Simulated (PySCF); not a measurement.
CH5F2GeNO (SMILES C[O][Ge]([NH2])([F])[F]), singlet, at a GFN2-xTB geometry.

The PySCF input:
```python
from pyscf import gto, scf, mcscf
import numpy

mol = gto.M(
    atom='''
C    -2.31738173   -0.51081539   -0.84745858
O    -1.29467727    0.41421520   -0.49135864
Ge    0.27786205    0.06776249    0.07851875
N     1.33946345   -0.94365479   -0.95583615
F     0.87218338    1.64088214    0.42982359
F     0.23969894   -0.72394855    1.61100082
H    -1.98696096   -1.18484901   -1.63905071
H    -2.63261943   -1.09913738    0.01503449
H    -3.15338299    0.09115650   -1.20398983
H     2.15698092   -1.32138294   -0.49710570
H     1.60292067   -0.54983507   -1.84843409
''',
    basis='sto-3g',
    verbose=4,
)

mf = scf.RHF(mol)
mf.kernel()
mc = mcscf.CASSCF(mf, 5, 4)
mc.fix_spin_(ss=0.0)
mc.kernel()
occ = numpy.linalg.eigvalsh(mc.fcisolver.make_rdm1(mc.ci, mc.ncas, mc.nelecas))[::-1]
ss = mc.fcisolver.spin_square(mc.ci, mc.ncas, mc.nelecas)[0]
print('natural occupations', occ.round(4), ' <S^2>', round(ss, 4))
```

**Question.** What does this run give for the SCF-reference HOMO energy, nuclear repulsion energy, SCF-reference HOMO-LUMO gap, number of basis functions, SCF-reference Mulliken (on the basis functions themselves) charges in atom order?

**Answer.** 
The SCF-reference HOMO energy is -8.96 eV. The nuclear repulsion energy is 546.9366 Eh and the SCF-reference HOMO-LUMO gap is 19.20 eV. The number of basis functions comes out as 48 and the SCF-reference Mulliken (on the basis functions themselves) charges in atom order is C1 -0.06, O2 -0.46, Ge3 1.29, N4 -0.62, F5 -0.33, F6 -0.33, H7 0.06, H8 0.06, H9 0.07, H10 0.16, H11 0.16.
